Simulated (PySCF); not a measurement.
Molecule: `[O]=[Mn](=[O])(=[O])[O-]`, [MnO4]-.

Molfile (atoms numbered from 1):
```
MnO4
     RDKit          3D

  5  4  0  0  0  0  0  0  0  0999 V2000
    0.2884   -1.1149    1.0685 O   0  0  0  0  0  0  0  0  0  0  0  0
    0.0035    0.0015   -0.0057 Mn  0  0  0  0  0  7  0  0  0  0  0  0
   -0.5202    1.3019    0.7127 O   0  0  0  0  0  0  0  0  0  0  0  0
   -1.0838   -0.5116   -1.0213 O   0  0  0  0  0  0  0  0  0  0  0  0
    1.3292    0.3287   -0.7886 O   0  0  0  0  0  0  0  0  0  0  0  0
  1  2  2  0
  2  3  2  0
  2  4  2  0
  2  5  1  0
M  CHG  1   5  -1
M  END
```

Geometry PBE0-D3(BJ)/def2-SVP throughout; GIAO in PySCF 2.14.0 with density-fitted response routines, gas phase, one conformer, non-relativistic; equivalent atoms averaged; basis pcSseg-2.

For orientation, HF gives these absolute shieldings σ: O1/O3/O4/O5 -2684.9, Mn2 -17645.4 ppm.

A run gave: O1/O3/O4/O5 -919.9, Mn2 -4448.8 ppm (absolute shieldings σ).

**Question.** Which functional was used in that run?
A. WP04
B. PBE
C. OPBE
D. mPW1PW91
E. LC-wPBE

**Answer.** D. Mn2 tells them apart best: mPW1PW91 gives -4448.8, OPBE gives -3302.4, WP04 gives -4160.8, PBE gives -3330.1, LC-wPBE gives -3832.9 ppm.

Run times: 6 timed runs behind this (inputs of 5 atoms) took 17 to 62 s of wall time each (median 36 s), on one thread of Arm Neoverse V2 (where recorded). For example: HF/pcSseg-2 NMR shielding, 17 s; LC-wPBE/pcSseg-2 NMR shielding, 35 s; mPW1PW91/pcSseg-2 NMR shielding, 37 s; PBE/pcSseg-2 NMR shielding, 62 s. This isn't a like-for-like benchmark. Some hosts were shared, so the times are rough.
